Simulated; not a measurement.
Polarisability of the astatine ion At5+, [Hg], at imaginary frequency. All-electron calculation, non-relativistic Kohn-Sham, LB94 model potential, spin-polarised, spherical densities, point nucleus; relativity is left out, which matters for an element this heavy. Program: a radial shooting solver on a logarithmic mesh with Libxc functionals. Response by self-consistent Sternheimer equations with the Hartree and adiabatic LDA kernel.

w (hartree)  alpha1(iw) (bohr^3)  alpha2(iw) (bohr^5)
0.00266                    7.952                17.66
0.0143                     7.947                17.66
0.0360                     7.921                17.65
0.0697                     7.836                17.60
0.118                      7.631                17.47
0.186                      7.214                17.19
0.280                      6.496                16.62
0.413                      5.474                15.56
0.605                      4.298                13.75
0.892                      3.199                11.06
1.35                       2.296                7.804
2.12                       1.543                4.734
3.59                      0.8745                2.422
6.94                      0.3586               0.9254
17.5                     0.09138               0.1878

Static values: alpha1 = 7.952 bohr^3 (1.178 angstrom^3; uncoupled 15.52), alpha2 = 17.66 bohr^5, alpha3 = 84.58 bohr^7. C6 = 36.65, C8 = 506.8, triple-dipole C9 = 189.8 atomic units. One-pole (London) frequency 4 C6 / (3 alpha1^2) = 0.773 hartree, against 2.585 for minus the highest occupied eigenvalue.

Timing: the run behind this took 1.8 s on one thread (processor not recorded).
